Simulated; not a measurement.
Caution: the restricted solution is unstable towards spin-unrestricted or complex orbitals, so a lower solution exists and this singlet may not be the ground state.  The multiplicity was assumed; other spin states weren't computed.

Level of theory: PBE0-D3(BJ)/def2-SVP run with an electronic-structure code. No frequencies were computed at this level.

Input:
```yaml
crystal:
  periodic: [false, false, false]
  atoms:
    - { symbol: B, position_ang: [-0.7692, 1.2401, 0.707] }
    - { symbol: B, position_ang: [0.4977, 1.4911, -0.4058] }
    - { symbol: B, position_ang: [-0.5189, -1.4884, 0.3906] }
    - { symbol: B, position_ang: [0.9912, -0.8775, 0.9435] }
    - { symbol: B, position_ang: [-0.9819, 0.8717, -0.9594] }
    - { symbol: B, position_ang: [0.8162, 0.8181, 1.1403] }
    - { symbol: B, position_ang: [-0.4679, -0.23, 1.5358] }
    - { symbol: B, position_ang: [0.7754, -1.243, -0.6984] }
    - { symbol: B, position_ang: [-0.8264, -0.8119, -1.1345] }
    - { symbol: B, position_ang: [0.4856, 0.2073, -1.5342] }
    - { symbol: B, position_ang: [1.5927, 0.1921, -0.2373] }
    - { symbol: B, position_ang: [-1.5944, -0.1696, 0.2525] }
basis:
  gaussian: { orbitals: def2-svp }
hamiltonian:
  xc: pbe0
  dispersion: d3bj
relax:
  max_steps: 150
  f_tol: 0.02
scf:
  lower_state_search: light
```

Output:

```
Functional definition: PBE0
1958 factors; integrals over basis functions are off by at most 4.0e-4 eV
mean field evaluation 1: about -8070.8951 eV, gradient 7.7e1 eV
mean field evaluation 2: about -8044.0357 eV, gradient 1.2e2 eV
mean field evaluation 4: about -8086.3514 eV, gradient 1.6e1 eV
mean field evaluation 8: about -8087.1464 eV, gradient 1.6e0 eV
mean field evaluation 16: about -8087.6904 eV, gradient 1.1e-1 eV
mean field evaluation 32: about -8087.6976 eV, gradient 1.7e-5 eV
mean field evaluation 64: about -8087.6655 eV, gradient 1.0e0 eV
mean field evaluation 96: about -8087.6939 eV, gradient 1.1e-1 eV
mean field -8087.70208249 eV, -297.2175694902 hartree, gradient 1.0e-5 eV, S^2 0.000000; 10 other end points of the search recorded, 0 dependent functions left out
reference -8087.70210812 eV, -297.2175704321 hartree; 30, 30 occupied and 138, 138 virtual orbitals, 1958 factors
relax step   1: F+E_penalty+E_count = -8088.21021305 eV  Δ(F+E_penalty+E_count) = +0.000e0 eV  max|allowed force component| = 9.396e-1 eV/Å  Δτ_max = 0.0000 Å  (772 SCF iters, accepted)
these checks for a lower state are left out or cut short: starts, cluster_reference, orbital_swaps, neighbouring_geometries, increment
1958 factors; integrals over basis functions are off by at most 3.9e-4 eV
mean field evaluation 128: about -8087.3193 eV, gradient 2.8e0 eV
mean field -8087.89308315 eV, -297.2245886351 hartree, gradient 4.1e-5 eV, S^2 0.000000; 1 other end points of the search recorded, 0 dependent functions left out
reference -8087.89310880 eV, -297.2245895776 hartree; 30, 30 occupied and 138, 138 virtual orbitals, 1958 factors
relax step   2: F+E_penalty+E_count = -8088.40137764 eV  Δ(F+E_penalty+E_count) = -1.912e-1 eV  max|allowed force component| = 3.278e-1 eV/Å  Δτ_max = 0.0370 Å  (71 SCF iters, accepted)
these checks for a lower state are left out or cut short: starts, cluster_reference, orbital_swaps, neighbouring_geometries, increment
1958 factors; integrals over basis functions are off by at most 3.7e-4 eV
mean field -8087.92088746 eV, -297.2256104246 hartree, gradient 3.1e-5 eV, S^2 0.000000; 0 other end points of the search recorded, 0 dependent functions left out
reference -8087.92091319 eV, -297.2256113701 hartree; 30, 30 occupied and 138, 138 virtual orbitals, 1958 factors
relax step   3: F+E_penalty+E_count = -8088.42929879 eV  Δ(F+E_penalty+E_count) = -2.792e-2 eV  max|allowed force component| = 1.177e-1 eV/Å  Δτ_max = 0.0172 Å  (52 SCF iters, accepted)
these checks for a lower state are left out or cut short: starts, cluster_reference, orbital_swaps, neighbouring_geometries, increment
1958 factors; integrals over basis functions are off by at most 3.7e-4 eV
mean field -8087.92234798 eV, -297.2256640975 hartree, gradient 2.9e-5 eV, S^2 0.000000; 0 other end points of the search recorded, 0 dependent functions left out
reference -8087.92237372 eV, -297.2256650435 hartree; 30, 30 occupied and 138, 138 virtual orbitals, 1958 factors
relax step   4: F+E_penalty+E_count = -8088.43071550 eV  Δ(F+E_penalty+E_count) = -1.417e-3 eV  max|allowed force component| = 3.938e-2 eV/Å  Δτ_max = 0.0037 Å  (50 SCF iters, accepted)
these checks for a lower state are left out or cut short: starts, cluster_reference, orbital_swaps, neighbouring_geometries, increment
1958 factors; integrals over basis functions are off by at most 3.8e-4 eV
mean field -8087.86507685 eV, -297.2235594223 hartree, gradient 2.2e-5 eV, S^2 0.000000; 0 other end points of the search recorded, 0 dependent functions left out
reference -8087.86510256 eV, -297.2235603672 hartree; 30, 30 occupied and 138, 138 virtual orbitals, 1958 factors
relax step   5: F+E_penalty+E_count = -8088.37381598 eV  Δ(F+E_penalty+E_count) = +5.690e-2 eV  max|allowed force component| = 4.414e-1 eV/Å  Δτ_max = 0.0272 Å  (62 SCF iters, rejected (line search))
these checks for a lower state are left out or cut short: starts, cluster_reference, orbital_swaps, neighbouring_geometries, increment
1958 factors; integrals over basis functions are off by at most 3.7e-4 eV
mean field evaluation 160: about -8087.9228 eV, gradient 3.6e-5 eV
mean field -8087.92277975 eV, -297.2256799647 hartree, gradient 3.6e-5 eV, S^2 0.000000; 0 other end points of the search recorded, 0 dependent functions left out
reference -8087.92280549 eV, -297.2256809108 hartree; 30, 30 occupied and 138, 138 virtual orbitals, 1958 factors
relax step   6: F+E_penalty+E_count = -8088.43114760 eV  Δ(F+E_penalty+E_count) = -4.321e-4 eV  max|allowed force component| = 2.652e-2 eV/Å  Δτ_max = 0.0030 Å  (51 SCF iters, accepted)
these checks for a lower state are left out or cut short: starts, cluster_reference, orbital_swaps, neighbouring_geometries, increment
1958 factors; integrals over basis functions are off by at most 3.7e-4 eV
mean field -8087.92301270 eV, -297.2256885256 hartree, gradient 3.6e-5 eV, S^2 0.000000; 0 other end points of the search recorded, 0 dependent functions left out
reference -8087.92303844 eV, -297.2256894717 hartree; 30, 30 occupied and 138, 138 virtual orbitals, 1958 factors
relax step   7: F+E_penalty+E_count = -8088.43138137 eV  Δ(F+E_penalty+E_count) = -2.338e-4 eV  max|allowed force component| = 1.586e-2 eV/Å  Δτ_max = 0.0036 Å  (50 SCF iters, accepted)
these checks for a lower state are left out or cut short: starts, cluster_reference, orbital_swaps, neighbouring_geometries, increment
1958 factors; integrals over basis functions are off by at most 3.7e-4 eV
mean field -8087.92307851 eV, -297.2256909440 hartree, gradient 3.3e-5 eV, S^2 0.000000; 0 other end points of the search recorded, 0 dependent functions left out
reference -8087.92310425 eV, -297.2256918901 hartree; 30, 30 occupied and 138, 138 virtual orbitals, 1958 factors
relax step   8: F+E_penalty+E_count = -8088.43144596 eV  Δ(F+E_penalty+E_count) = -6.459e-5 eV  max|allowed force component| = 5.423e-3 eV/Å  Δτ_max = 0.0019 Å  (50 SCF iters, accepted)
1958 factors; integrals over basis functions are off by at most 3.7e-4 eV
mean field evaluation 192: about -8087.9231 eV, gradient 7.0e-2 eV
mean field evaluation 224: about -8087.7365 eV, gradient 2.4e0 eV
mean field -8087.92307851 eV, -297.2256909440 hartree, gradient 3.6e-5 eV, S^2 0.000000; 7 other end points of the search recorded, 0 dependent functions left out
reference -8087.92310425 eV, -297.2256918901 hartree; 30, 30 occupied and 138, 138 virtual orbitals, 1958 factors
Total energy: -8088.43147170 eV, -297.2443740494 hartree
Atom 0 at    -0.758768     1.210364     0.664194 Å, force    -0.000252    -0.002148    -0.005413 eV/Å
Atom 1 at     0.519212     1.521263    -0.412801 Å, force     0.001503    -0.000765    -0.000565 eV/Å
Atom 2 at    -0.520657    -1.520764     0.412833 Å, force     0.001426    -0.001115    -0.000539 eV/Å
Atom 3 at     1.012886    -0.900927     0.971401 Å, force     0.000391     0.003614    -0.004641 eV/Å
Atom 4 at    -1.012857     0.899475    -0.970707 Å, force     0.000258     0.004167    -0.002656 eV/Å
Atom 5 at     0.815991     0.787241     1.095439 Å, force     0.000069     0.004570    -0.000049 eV/Å
Atom 6 at    -0.467384    -0.231543     1.488500 Å, force     0.002883    -0.003805    -0.001160 eV/Å
Atom 7 at     0.759214    -1.209709    -0.663223 Å, force     0.001117    -0.002758     0.000137 eV/Å
Atom 8 at    -0.815366    -0.788768    -1.095898 Å, force    -0.003280     0.005423     0.004344 eV/Å
Atom 9 at     0.466986     0.231695    -1.488474 Å, force     0.002317     0.000210     0.002070 eV/Å
Atom 10 at     1.631700     0.189201    -0.246115 Å, force    -0.002976    -0.003513     0.005298 eV/Å
Atom 11 at    -1.630857    -0.187527     0.244951 Å, force    -0.003457    -0.003881     0.003171 eV/Å
Dipole moment:    -0.003198     0.001177    -0.001113 e Å
```

Cost: roughly 2.9 core-minutes.
